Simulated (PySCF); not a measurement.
**$^{33}$S shieldings along a series**

GIAO PBE0/pcSseg-1 on GFN2-xTB geometries (PySCF 2.14, gas phase, non-relativistic):

| SMILES | IAO charge (e) of S | σ(S) (ppm) |
| --- | --- | --- |
| CS[C@](F)([SiH3])[SiH2]C[SiH3] | 0.085 | 461.3 |
| CS[C@@](F)([SiH3])C[SiH3] | 0.065 | 452.5 |
| CS[C@](C)(F)[SiH3] | 0.057 | 459.4 |
| F[C@@]1([SiH3])C[SiH2]CS1 | 0.079 | 386.3 |
| CS[SiH2][C@](F)([SiH3])C[SiH3] | -0.194 | 729.0 |
| F[C@]1(C[SiH3])[SiH2]CS1 | 0.067 | 343.4 |
| CS[C@@](F)([SiH3])C[SiH2][SiH3] | 0.057 | 427.5 |

**Question.** Fit σ(S) as a line in the IAO charge of S. How well does it hold?

**Answer.** σ = 501.5 − 1161.8 x, with x in e; correlation -0.93, rms deviation 41.0 ppm, largest 80.2 ppm at `F[C@]1(C[SiH3])[SiH2]CS1`. A charge says how many electrons sit at the atom, not how easily they circulate, so such a line holds only within like compounds.

**Question.** A further member, `C=C[SiH2][C@](F)(C[SiH3])SC`, has x = 0.070. What does the line predict, and what does the calculation give?

**Answer.** The line gives 420.2 ppm; the calculation 456.7 ppm, a difference of 36.5 ppm, within the usual scatter of the fit.

Timing: 8 timed runs behind this (PBE0/pcSseg-1 NMR shielding; inputs of 15 to 22 atoms) took 25 to 94 s of wall time each (median 54 s), on one thread of Intel Xeon or Intel Xeon at 2.7 GHz. The hosts were shared with other jobs.
